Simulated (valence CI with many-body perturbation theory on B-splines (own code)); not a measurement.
**Forbidden lines of Ts⁴⁵⁺**

Calculated by valence CI with perturbative core correlation (CI+MBPT): four valence electrons over a frozen Dirac-Fock core [Xe] 4f14, radial functions for each j: 9 s, 9 p, 10 d, 8 f, 5 g, 3 h, 1 i, with the one-electron correlation potential Σ1, the two-electron term Σ2, the three-electron term Σ3, Breit, model QED; selected CI, second order for the rest (own B-spline code, finite nucleus).

The last digits are not significant, and no measured levels were compared; by estimate large intervals hold to a few tenths of a per cent, small ones and those within an open d or f shell to about a per cent. The list stops below the first excitations out of the core. Only levels of the ground parity were solved; by the run's estimate the other parity begins above the list, which can be wrong where configurations are misplaced. The start configuration was taken from a lighter ion of the sequence.

Lines 1 to 42 of 42 in falling wavelength, among levels below 1177000 cm⁻¹, chosen from the decays that carry over 1 % of a level's rate. Wavelengths and rates use the calculated energies. Electric multipoles are in the length gauge, E1 and E2 with the static RPA response of the core. S is in atomic units (e²a₀⁴ for E2 and M2, e²a₀⁶ for E3), for M1 in squared Bohr magnetons. Weak lines are less certain than strong ones. Lines between different terms over intervals too small for the method are left out, as are lines whose strength nearly cancels. The highest levels of a list are the least certain.

Levels are named by their leading jj configuration (3d3/2^4 stands for four electrons in 3d with j = 3/2), which in mixed levels can hold well under half, so a name can repeat and another be missing. Letters in brackets count levels of one name in rising energy.

```csv
λ vac (Å),Upper,Lower,Type,A (s⁻¹),S (a.u.)
12430,(5d3/2^3 5d5/2) J=3,(5d3/2^3 5d5/2) J=2,M1,4.47e+00,2.23e+00
5887,(5d3/2^3 5d5/2) J=3,(5d3/2^3 5d5/2) J=4,M1,3.18e+01,1.68e+00
2174,(5d3/2^3 5d5/2) J=2,(5d3/2^3 5d5/2) J=1,M1,9.53e+02,1.81e+00
1979,(5d3/2^2 5d5/2^2) J=2 [d],(5d3/2^2 5d5/2^2) J=2 [c],M1,9.20e+02,1.32e+00
790.6,(5d3/2^2 5d5/2^2) J=2 [d],(5d3/2^2 5d5/2^2) J=3 [a],M1,1.09e+03,9.95e-02
667.1,(5d3/2^2 5d5/2^2) J=0 [b],(5d3/2^2 5d5/2^2) J=1,M1,1.26e+04,1.38e-01
272.7,(5d3/2^2 5d5/2^2) J=2 [a],(5d3/2^3 5d5/2) J=3,M1,4.88e+04,1.84e-01
266.9,(5d3/2^2 5d5/2^2) J=2 [a],(5d3/2^3 5d5/2) J=2,M1,3.67e+05,1.29e+00
263.1,(5d3/2^2 5d5/2^2) J=4 [a],(5d3/2^3 5d5/2) J=3,M1,1.47e+05,8.94e-01
260.9,(5d3/2^2 5d5/2^2) J=3 [a],(5d3/2^3 5d5/2) J=3,M1,8.36e+05,3.85e+00
255.6,(5d3/2^2 5d5/2^2) J=3 [a],(5d3/2^3 5d5/2) J=2,M1,5.88e+05,2.55e+00
251.8,(5d3/2^2 5d5/2^2) J=4 [a],(5d3/2^3 5d5/2) J=4,M1,1.29e+06,6.88e+00
251.6,(5d3/2^3 5d5/2) J=1,(5d3/2^4) J=0,M1,1.44e+06,2.54e+00
242.2,(5d3/2^2 5d5/2^2) J=5,(5d3/2^3 5d5/2) J=4,M1,6.86e+05,3.97e+00
240.6,(5d3/2^2 5d5/2^2) J=3 [b],(5d3/2^3 5d5/2) J=3,M1,2.09e+05,7.56e-01
239.9,(5d3/2^2 5d5/2^2) J=1,(5d3/2^3 5d5/2) J=2,M1,1.25e+06,1.92e+00
237.7,(5d3/2^2 5d5/2^2) J=2 [a],(5d3/2^3 5d5/2) J=1,M1,1.92e+06,4.78e+00
237.2,(5d3/2^2 5d5/2^2) J=4 [b],(5d3/2^3 5d5/2) J=3,M1,2.71e+05,1.21e+00
236.3,(5d3/2^2 5d5/2^2) J=0 [a],(5d3/2^3 5d5/2) J=1,M1,3.02e+06,1.48e+00
236.1,(5d3/2^2 5d5/2^2) J=3 [b],(5d3/2^3 5d5/2) J=2,M1,2.12e+04,7.25e-02
235.8,(5d3/2^2 5d5/2^2) J=6,(5d3/2^3 5d5/2) J=4,E2,1.82e+03,1.54e-02
235.7,(5d3/2^2 5d5/2^2) J=2 [b],(5d3/2^3 5d5/2) J=3,M1,9.60e+03,2.33e-02
232.7,(5d3/2^2 5d5/2^2) J=4 [b],(5d3/2^3 5d5/2) J=2,E2,4.13e+03,2.27e-02
231.3,(5d3/2^2 5d5/2^2) J=2 [b],(5d3/2^3 5d5/2) J=2,M1,3.76e+05,8.62e-01
231.3,(5d3/2^2 5d5/2^2) J=2 [b],(5d3/2^3 5d5/2) J=2,E2,5.95e+03,1.76e-02
231.2,(5d3/2^2 5d5/2^2) J=3 [b],(5d3/2^3 5d5/2) J=4,M1,6.37e+05,2.04e+00
228.0,(5d3/2^2 5d5/2^2) J=4 [b],(5d3/2^3 5d5/2) J=4,M1,4.42e+03,1.75e-02
226.6,(5d3/2^2 5d5/2^2) J=2 [b],(5d3/2^3 5d5/2) J=4,E2,5.15e+03,1.38e-02
225.5,(5d3/2^3 5d5/2) J=2,(5d3/2^4) J=0,E2,7.36e+03,1.92e-02
217.8,(5d3/2^2 5d5/2^2) J=2 [c],(5d3/2^3 5d5/2) J=3,M1,1.01e+06,1.93e+00
214.0,(5d3/2^2 5d5/2^2) J=2 [c],(5d3/2^3 5d5/2) J=2,M1,3.46e+05,6.28e-01
211.5,(5d3/2^2 5d5/2^2) J=4 [c],(5d3/2^3 5d5/2) J=3,M1,3.66e+05,1.15e+00
209.1,(5d3/2^2 5d5/2^2) J=2 [b],(5d3/2^3 5d5/2) J=1,M1,3.71e+04,6.28e-02
204.1,(5d3/2^2 5d5/2^2) J=4 [c],(5d3/2^3 5d5/2) J=4,E2,4.15e+03,1.18e-02
196.2,(5d3/2^2 5d5/2^2) J=2 [d],(5d3/2^3 5d5/2) J=3,M1,1.83e+04,2.56e-02
196.2,(5d3/2^2 5d5/2^2) J=2 [d],(5d3/2^3 5d5/2) J=3,E2,1.02e+04,1.32e-02
193.1,(5d3/2^2 5d5/2^2) J=2 [d],(5d3/2^3 5d5/2) J=2,M1,3.58e+04,4.78e-02
193.1,(5d3/2^2 5d5/2^2) J=2 [d],(5d3/2^3 5d5/2) J=2,E2,3.53e+03,4.24e-03
177.4,(5d3/2^2 5d5/2^2) J=2 [d],(5d3/2^3 5d5/2) J=1,M1,2.59e+03,2.68e-03
176.5,(5d3/2^2 5d5/2^2) J=0 [b],(5d3/2^3 5d5/2) J=2,E2,2.56e+04,3.91e-03
163.2,(5d3/2^2 5d5/2^2) J=0 [b],(5d3/2^3 5d5/2) J=1,M1,2.58e+05,4.16e-02
104.0,(5d3/2^2 5d5/2^2) J=2 [d],(5d3/2^4) J=0,E2,3.31e+03,1.80e-04
```

Timing: the calculation behind this needed 2.2 min of wall time on one thread of Arm Neoverse V1. The host was shared with other jobs.
